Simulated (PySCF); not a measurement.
ClCrO$_{2}$, charge +1, singlet, geometry from GFN2-xTB (such geometries of metal compounds can be far from the true shape) (the multiplicity is a formal guess). Base run: DF-HF/def2-TZVPD (PySCF).

Input for PySCF:
```python
from pyscf import gto, scf
import numpy

mol = gto.Mole()
mol.atom = '''
    Cr    0.30551309   -0.01734383    0.39439997
    O     1.49897309   -0.68849015   -0.32476441
    O    -0.54284806   -0.99267836    1.24350979
    Cl   -0.88125379    0.81562353   -0.98915073
'''
mol.basis = 'def2-tzvpd'
mol.charge = 1
mol.verbose = 4
mol.build()
print('smallest overlap eigenvalue', numpy.linalg.eigvalsh(mol.intor('int1e_ovlp'))[0])

mf = scf.RHF(mol)
mf = mf.density_fit(auxbasis='def2-universal-jkfit')
mf.kernel()
mf.analyze()
```

Each row names what was changed in the base input. In the `remove_linear_dep_` rows, the trigger `lindep` was set to the same value as `threshold`.

```
change                               ΔE vs base (µEh)  basis functions  orbitals kept  SCF cycles        outcome
-----------------------------------  ----------------  ---------------  -------------  ----------  -------------
base                                              0.0              174            174          30      converged
remove_linear_dep_ threshold = 1e-3                 -              174              -          50  not converged
remove_linear_dep_ threshold = 1e-5               0.0              174            174          30      converged
remove_linear_dep_ threshold = 1e-6               0.0              174            174          30      converged
cart = on                                           …                …              …          30      converged
remove_linear_dep_ threshold = 1e-2                 -              174              -          50  not converged
remove_linear_dep_ threshold = 1e-8               0.0              174            174          30      converged
remove_linear_dep_ threshold = 1e-4               0.0              174            174          30      converged
```

### Question
Some entries are withheld; supply them.

### Answer

- cart = on, ΔE vs base (µEh): -3349
- cart = on, basis functions: 199
- cart = on, orbitals kept: 199
